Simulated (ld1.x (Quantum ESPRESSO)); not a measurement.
## Configuration tests for fluorine (PAW)

ld1.x (Quantum ESPRESSO) 7.5 input, shortened:

```
&input
   title='F', zed=9., rel=1, dft='PZ', iswitch=3,
   config='[He] 2s2 2p4 3d-2'
 /
 &inputp
   pseudotype=3, lpaw=.true., tm=.true., lloc=-1, rcloc=0.75,
   nlcc=.false.,
   which_augfun='BESSEL', rmatch_augfun=0.60
 /
6
2S  1  0   2.00   0.00  0.60  0.80  0.0
2S  1  0   0.00  -1.65  0.60  0.80  0.0
2P  2  1   4.00   0.00  0.95  1.20  0.0
2P  2  1   0.00   2.45  0.95  1.20  0.0
3D  3  2  -2.00   0.20  0.90  1.15  0.0
3D  3  2  -2.00   1.50  0.90  1.15  0.0
 &test
   configts(1)='2s2 2p4'
 /
```

Energies are relative to the spin-unpolarised reference configuration 2s2 2p4; without spin polarisation the order of configurations can differ from experiment. Spin-polarised rows fill each open shell by Hund’s rule, majority spin first.

Its overlap operator is not positive definite in a basis up to 400 Ry (lowest eigenvalue d -1.04), so the file is unfit for use: the generalised eigenproblem breaks down once the basis is large enough, and its test numbers describe a broken file.

```tsv
valence configuration	charge	ΔE all-electron (eV)	error AE − PS (meV)
2s2 2p5	0	-19.555	+1.9
2s2 2p3	+2	38.512	-2.6
2s2 2p2	+3	99.244	-9.7
2s2 2p5.3	-0.3	-22.281	+2.6
2s2 2p1	+4	185.111	-22
2s2 2p4.5	+0.5	-11.925	+0.9
2s1 2p6	0	-1.165	+1.2
2s2 2p4 (spin-polarised)	+1	-1.833	-1.7
2s2 2p5 (spin-polarised)	0	-19.934	+1.5
```

Levels in the configuration 2s2 2p4.5:

| level | all-electron (eV) | pseudo (eV) |
| --- | --- | --- |
| 2s | -37.924 | -37.925 |
| 2p | -19.398 | -19.398 |

The ghost test of this file was not conclusive.

Run time: the run behind this needed 4.3 s on one thread (processor not recorded).
